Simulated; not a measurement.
```yaml
crystal:
  periodic: [false, false, false]
  atoms:
    - {symbol: N, position_ang: [-0.334655, 0.835753, -2.193852]}
    - {symbol: C, position_ang: [-0.680152, 0.760614, -0.967712]}
    - {symbol: B, position_ang: [0.472732, 0.566231, 0.058654]}
    - {symbol: Si, position_ang: [0.496457, -0.963626, 1.375361]}
    - {symbol: H, position_ang: [-1.144109, 0.798784, -2.816806]}
    - {symbol: H, position_ang: [-1.736168, 0.699534, -0.662608]}
    - {symbol: H, position_ang: [1.403978, 1.314613, 0.027701]}
    - {symbol: H, position_ang: [-0.741569, -1.790572, 1.368275]}
    - {symbol: H, position_ang: [1.654932, -1.846608, 1.061019]}
    - {symbol: H, position_ang: [0.691757, -0.426022, 2.752868]}
basis:
  gaussian: {orbitals: def2-SVP}
total_charge: -4
magnetization: {spin_polarized: true, initial_magnetization: 0}
hamiltonian: {xc: {name: rPW86-PBE}, dispersion: d3bjatm, pseudopotentials: {relativity: none}}
output: {forces: true}
```

```sh
$ dft run in.yaml --threads 2 --pin off --events-out ev --progress --plain --max-ram 4352MiB
```

It prints (some lines left out):

```
Functional definition: rPW86-PBE
1028 factors; their error is unknown
mean field evaluation 1: about -11039.8158 eV, gradient 1.2e2 eV
mean field evaluation 2: about -10127.5135 eV, gradient 3.1e2 eV
mean field evaluation 4: about -11135.7112 eV, gradient 4.5e1 eV
mean field evaluation 8: about -11150.2671 eV, gradient 1.3e1 eV
mean field evaluation 16: about -11153.4493 eV, gradient 1.7e-1 eV
mean field evaluation 32: about -11153.7525 eV, gradient 2.2e-1 eV
mean field evaluation 64: about -11153.8113 eV, gradient 1.9e-1 eV
mean field evaluation 128: about -11152.1725 eV, gradient 4.4e0 eV
mean field evaluation 160: about -11153.7050 eV, gradient 1.0e0 eV
mean field -11153.75279976 eV, -409.8928551059 hartree, gradient 2.1e-5 eV, S^2 0.962921; 13 other end points of the search recorded, 0 dependent functions left out
reference -11153.75291982 eV, -409.8928595180 hartree; 21, 21 occupied and 69, 69 virtual orbitals, 1028 factors
Total energy: -11153.93933637 eV, -409.8997101999 hartree
Atom 0 at    -0.334655     0.835753    -2.193852 Å, force     2.319360     1.077744    -2.665241 eV/Å
Atom 1 at    -0.680152     0.760614    -0.967712 Å, force     2.262764    -1.384239     2.034054 eV/Å
Atom 2 at     0.472732     0.566231     0.058654 Å, force    -1.829803    -0.363358     1.746023 eV/Å
Atom 3 at     0.496457    -0.963626     1.375361 Å, force    -1.047152     1.956874    -1.221693 eV/Å
Atom 4 at    -1.144109     0.798784    -2.816806 Å, force    -3.003537     0.423426    -2.490695 eV/Å
Atom 5 at    -1.736168     0.699534    -0.662608 Å, force    -2.128806    -0.173919     0.223597 eV/Å
Atom 6 at     1.403978     1.314613     0.027701 Å, force     1.821695     0.858581    -0.345672 eV/Å
Atom 7 at    -0.741569    -1.790572     1.368275 Å, force    -2.413166    -1.092065    -0.278178 eV/Å
Atom 8 at     1.654932    -1.846608     1.061019 Å, force     3.402540    -2.489351    -0.917094 eV/Å
Atom 9 at     0.691757    -0.426022     2.752868 Å, force     0.616106     1.186306     3.914898 eV/Å
Dipole moment:     0.445522    -0.124083     0.401225 e Å
```

(1) What is wrong with this run?

Results:

(1) The charge is far from anything that the molecule holds. The run converged. The result belongs to that input, not to the molecule as meant.
